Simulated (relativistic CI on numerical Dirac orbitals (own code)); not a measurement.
**Calculated levels, Sg³²⁺**

Computed by Dirac-Coulomb-Breit CI, separate exchange-only KLI orbitals for each configuration, model QED (radiative potential, 1s self-energy scaled to tabulated hydrogen-like ionisation energies), unscaled Slater integrals (own radial code, finite nucleus).

Configuration list (outside the closed core [Kr] 4d10 4f14): 5s²5p⁶5d⁶, 5s²5p⁶5d⁵5f, 5s²5p⁵5d⁷, 5s²5p⁴5d⁸, 5s²5p⁶5d⁵6s, 5s²5p⁶5d⁵5g, 5s5p⁶5d⁷, 5s²5p⁶5d⁴5f6s, 5s²5p⁶5d⁵6p, 5s²5p⁶5d⁴6s², 5p⁶5d⁸, 5s²5p⁶5d⁵6d, 5s²5p⁶5d⁵7s, 5s5p⁶5d⁶6s, 5s5p⁶5d⁵6s², 5p⁶5d⁷6s. Levels of other configurations are missing.

The lowest level is 5s²5p⁶5d⁶ ³F4, with 42 % of that term; Hund's rules for 5s²5p⁶5d⁶ give ⁵D with J = 4, of which the calculation keeps J, while another term leads.

```csv
No.,Configuration,Term,J,E (eV),%,jj configuration (%)
1,5s²5p⁶5d⁶,³F,4,0.000,42,5d5/2^2 (98)
2,5s²5p⁶5d⁶,³P,2,2.030,38,5d5/2^2 (98)
3,5s²5p⁶5d⁶,³P,0,7.380,56,5d5/2^2 (96)
4,5s²5p⁶5d⁶,⁵D,3,24.614,59,5d3/2^3 5d5/2^3 (98)
5,5s²5p⁶5d⁶,⁵D,4,25.156,46,5d3/2^3 5d5/2^3 (98)
6,5s²5p⁶5d⁶,⁵D,1,25.882,44,5d3/2^3 5d5/2^3 (98)
7,5s²5p⁶5d⁶,³G,5,27.900,62,5d3/2^3 5d5/2^3 (100)
8,5s²5p⁶5d⁶,³H,6,28.288,65,5d3/2^3 5d5/2^3 (100)
9,5s²5p⁶5d⁶,³F,2,29.415,47,5d3/2^3 5d5/2^3 (98)
10,5s²5p⁶5d⁶,³D,3,29.997,33,5d3/2^3 5d5/2^3 (99)
11,5s²5p⁶5d⁶,³P,0,32.175,61,5d3/2^3 5d5/2^3 (94)
12,5s²5p⁶5d⁶,³P,1,33.708,70,5d3/2^3 5d5/2^3 (98)
13,5s²5p⁶5d⁶,³D,2,34.147,28,5d3/2^3 5d5/2^3 (95)
14,5s²5p⁶5d⁶,¹G,4,34.251,46,5d3/2^3 5d5/2^3 (98)
15,5s²5p⁶5d⁶,³F,3,34.530,57,5d3/2^3 5d5/2^3 (100)
16,5s²5p⁶5d⁶,⁵D,2,51.005,65,5d3/2^2 5d5/2^4 (98)
17,5s²5p⁶5d⁶,⁵D,0,51.709,65,5d3/2^2 5d5/2^4 (98)
18,5s²5p⁶5d⁶,³H,4,53.241,42,5d3/2^2 5d5/2^4 (99)
19,5s²5p⁶5d⁶,⁵D,3,53.801,33,5d3/2^2 5d5/2^4 (97)
20,5s²5p⁶5d⁶,³H,5,54.796,62,5d3/2^2 5d5/2^4 (100)
21,5s²5p⁶5d⁶,¹I,6,56.220,65,5d3/2^2 5d5/2^4 (100)
22,5s²5p⁶5d⁶,³F,3,56.339,43,5d3/2^2 5d5/2^4 (99)
23,5s²5p⁶5d⁶,³D,1,56.499,51,5d3/2^2 5d5/2^4 (98)
24,5s²5p⁶5d⁶,¹G,4,57.806,49,5d3/2^2 5d5/2^4 (98)
25,5s²5p⁶5d⁶,³F,2,57.862,35,5d3/2^2 5d5/2^4 (98)
26,5s²5p⁶5d⁶,³F,2,61.186,65,5d3/2^2 5d5/2^4 (99)
27,5s²5p⁶5d⁶,³F,4,62.890,61,5d3/2^2 5d5/2^4 (99)
28,5s²5p⁶5d⁶,¹D,2,67.462,75,5d3/2^2 5d5/2^4 (98)
29,5s²5p⁶5d⁶,¹S,0,72.512,78,5d3/2^2 5d5/2^4 (96)
30,5s²5p⁶5d⁶,³P,1,79.570,59,5d3/2 5d5/2^5 (99)
31,5s²5p⁶5d⁶,¹G,4,83.796,35,5d3/2 5d5/2^5 (99)
32,5s²5p⁶5d⁶,³P,2,85.084,29,5d3/2 5d5/2^5 (98)
33,5s²5p⁶5d⁶,³F,3,85.780,37,5d3/2 5d5/2^5 (98)
34,5s²5p⁶5d⁶,³P,0,110.149,61,5d5/2^6 (98)
35,5p⁵5d⁷(4F),⁵G°,6,169.458,62,5p3/2^3 5d5/2^3 (95)
36,5p⁵5d⁷(2G),³G°,5,171.346,42,5p3/2^3 5d5/2^3 (91)
37,5p⁵5d⁷(2P),³D°,3,171.797,48,5p3/2^3 5d5/2^3 (90)
38,5p⁵5d⁷(2D),³P°,0,172.012,58,5p3/2^3 5d5/2^3 (97)
39,5p⁵5d⁷(2D),³F°,4,174.386,19,5d5/2 5f5/2 (47)
40,5p⁵5d⁷(2P),³P°,2,174.678,28,5p3/2^3 5d5/2^3 (76)
41,5d⁵(2D)5f,³F°,3,176.205,14,5d5/2 5f5/2 (72)
42,5p⁵5d⁷(2D),³F°,4,177.338,38,5p3/2^3 5d5/2^3 (68)
43,5d⁵(4P)5f,⁵D°,1,177.763,16,5d5/2 5f5/2 (63)
44,5p⁵5d⁷(2D),³P°,2,178.184,20,5p3/2^3 5d5/2^3 (57)
45,5d⁵(2F)5f,³F°,2,179.245,17,5d5/2 5f5/2 (53)
46,5d⁵(2D)5f,³H°,5,180.222,17,5d5/2 5f5/2 (87)
47,5p⁵5d⁷(4F),³F°,4,180.944,23,5p3/2^3 5d5/2^3 (50)
48,5d⁵(4P)5f,⁵D°,0,181.071,40,5d5/2 5f5/2 (93)
49,5p⁵5d⁷(2D),³D°,3,183.001,42,5p3/2^3 5d5/2^3 (86)
50,5p⁵5d⁷(2P),³D°,3,184.141,25,5p3/2^3 5d5/2^3 (54)
51,5p⁵5d⁷(2D),³D°,1,186.329,23,5p3/2^3 5d5/2^3 (79)
52,5d⁵(4P)5f,⁵G°,6,186.764,29,5d5/2 5f7/2 (93)
53,5d⁵(4P)5f,⁵D°,1,187.486,19,5p3/2^3 5d5/2^3 (38)
54,5d⁵(2D)5f,³F°,4,187.995,19,5d5/2 5f7/2 (65)
55,5d⁵(2F)5f,³D°,2,191.662,19,5d5/2 5f7/2 (61)
56,5d⁵(2D)5f,³G°,5,191.957,18,5d5/2 5f7/2 (59)
57,5d⁵(2F)5f,³G°,3,192.487,19,5d5/2 5f7/2 (68)
58,5p⁵5d⁷(4F),⁵G°,5,195.817,58,5p3/2^3 5d3/2^3 5d5/2^4 (94)
59,5p⁵5d⁷(4F),⁵F°,4,197.589,32,5p3/2^3 5d3/2^3 5d5/2^4 (76)
60,5p⁵5d⁷(2H),³H°,6,197.664,46,5p3/2^3 5d3/2^3 5d5/2^4 (92)
61,5d⁵(4P)5f,³D°,1,197.701,30,5d5/2 5f7/2 (61)
62,5p⁵5d⁷(4F),³D°,2,197.789,32,5p3/2^3 5d3/2^3 5d5/2^4 (76)
63,5p⁵5d⁷(4F),⁵D°,3,198.336,18,5p3/2^3 5d3/2^3 5d5/2^4 (49)
64,5p⁵5d⁷(4P),⁵D°,4,198.476,33,5p3/2^3 5d3/2^3 5d5/2^4 (70)
65,5s²5p⁵5d⁷,³G°,3,198.923,18,5p3/2^3 5d3/2^3 5d5/2^4 (83)
66,5d⁵(2F)5f,³P°,0,199.053,26,5d3/2^3 5d5/2^2 5f5/2 (55)
67,5p⁵5d⁷(4P),³P°,1,199.100,40,5p3/2^3 5d3/2^3 5d5/2^4 (80)
68,5p⁵5d⁷(4P),⁵P°,2,199.714,13,5p3/2^3 5d3/2^3 5d5/2^4 (58)
69,5p⁵5d⁷(2H),³H°,5,200.342,23,5p3/2^3 5d3/2^3 5d5/2^4 (55)
70,5p⁵5d⁷(4P),⁵D°,4,200.589,21,5p3/2^3 5d3/2^3 5d5/2^4 (66)
```

Energies count from the lowest computed level; ° marks odd parity. Percentages are summed over parent terms; the parents shown are those of the largest component, closed shells are left out there. Filled j subshells are mostly left out of the jj labels.

The mean weight of the leading LS term, summed over parents, in these 70 levels is 40 %, and that of the leading jj configuration (from the same eigenvectors) 84 %, so jj coupling describes them better and the LS labels are nominal.

At this charge energies of transitions that change n are usually good to better than 1 %, and those within a shell (Δn = 0) to a few per cent. Terms inside the open d or f shell come out 10 to 20 % too wide with unscaled integrals.

LS names give the leading component of a level, which can be under half, so a name can repeat, a term be missing and a line seem to break the LS rules.

Timing: the run behind this took 2.5 s on one thread (processor not recorded).
